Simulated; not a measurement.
Born–Oppenheimer molecular dynamics of FGe2H3O (7 atoms, charge 0, multiplicity 1). It starts at the highest image of a converged band. Of that band: Neighbouring images differ by up to 1.4 eV, so the band resolves the path poorly. A vibrational analysis at the climbing image gives one clearly imaginary mode, 1224i cm⁻¹: a first-order saddle point.

Theory: RKS B3LYP-D4/def2-SVP.

```
ensemble                      : NVE (velocity Verlet)
time step                     : 0.5 fs
steps asked                   : 200
starting velocities drawn for : 100 K
seed                          : 11911
```

First frame:

```xyz
7
Properties=species:S:1:pos:R:3
F -2.470 -0.324 -0.255
Ge -1.084 0.589 -0.843
O 0.678 -0.895 -0.653
Ge 0.774 0.205 0.728
H -0.178 -0.332 -1.817
H 0.344 -0.442 2.050
H 1.998 1.131 0.745
```

Problem. What does the run give?

Solution. The run went to its last step.

```yaml
steps_done: 200
time_covered: 100 fs
mean_temperature_over_the_second_half: 1231 K
spread_of_the_potential_energy_over_the_second_half: 42.7 meV per atom
mean_potential_energy_of_the_second_half_above_the_start: -104.5 meV per atom
```

The conserved energy stayed within 0.14 meV per atom of its start (net change -0.063 meV per atom), so the integration is sound. The kinetic energy rose, since the run started high on the potential surface and went downhill. A run of 0.1 ps of so small a system gives no equilibrium averages. The orbitals stay closed-shell, which can raise the energy where a bond breaks towards radicals; this wasn't checked here.

Problem. What happens to the structure?

Solution. Between its relaxed ends the band would form O3–H5 and break Ge2–H5. These pairs go: O3–H5 1.55 → 3.00 Å, Ge2–H5 1.62 → 1.57 Å. In the last frame they stand as before the step (other bonds may differ from the relaxed reactants and products). It ends as one piece, FGe2H3O. Pairs count as bonded within 1.25 times the sum of covalent radii (0.12 Å more for H–H). This is one draw of velocities; another would differ in detail.

Problem. How do temperature and energy run in time?

Solution. 
```csv
time (fs),T (K),potential energy less start (eV),conserved less start (meV/atom)
0.0,100,0.000,0.00
3.0,95,0.004,0.01
6.0,140,-0.026,0.02
9.0,283,-0.118,0.02
12.0,542,-0.286,0.01
15.0,896,-0.515,-0.03
18.0,1177,-0.697,-0.05
21.0,1264,-0.752,-0.05
24.0,1158,-0.684,-0.04
27.0,965,-0.559,-0.01
30.0,803,-0.454,-0.01
33.0,704,-0.390,0.00
36.0,714,-0.397,0.02
39.0,887,-0.509,0.01
42.0,1168,-0.690,0.00
45.0,1508,-0.910,-0.01
48.0,1846,-1.129,-0.04
51.0,2047,-1.259,-0.06
54.0,1982,-1.217,-0.09
57.0,1532,-0.926,-0.10
60.0,794,-0.449,0.00
63.0,363,-0.170,0.10
66.0,744,-0.416,0.00
69.0,1458,-0.878,-0.12
72.0,1787,-1.091,-0.11
75.0,1672,-1.016,-0.05
78.0,1406,-0.844,-0.02
81.0,1159,-0.685,-0.01
84.0,978,-0.567,-0.01
87.0,870,-0.497,-0.02
90.0,816,-0.463,-0.01
93.0,866,-0.495,0.01
96.0,1098,-0.645,0.00
99.0,1454,-0.875,-0.05
```

The run took 12 min on 2 threads of Arm Neoverse V1, with other jobs on the host, peak memory 0.27 GiB.
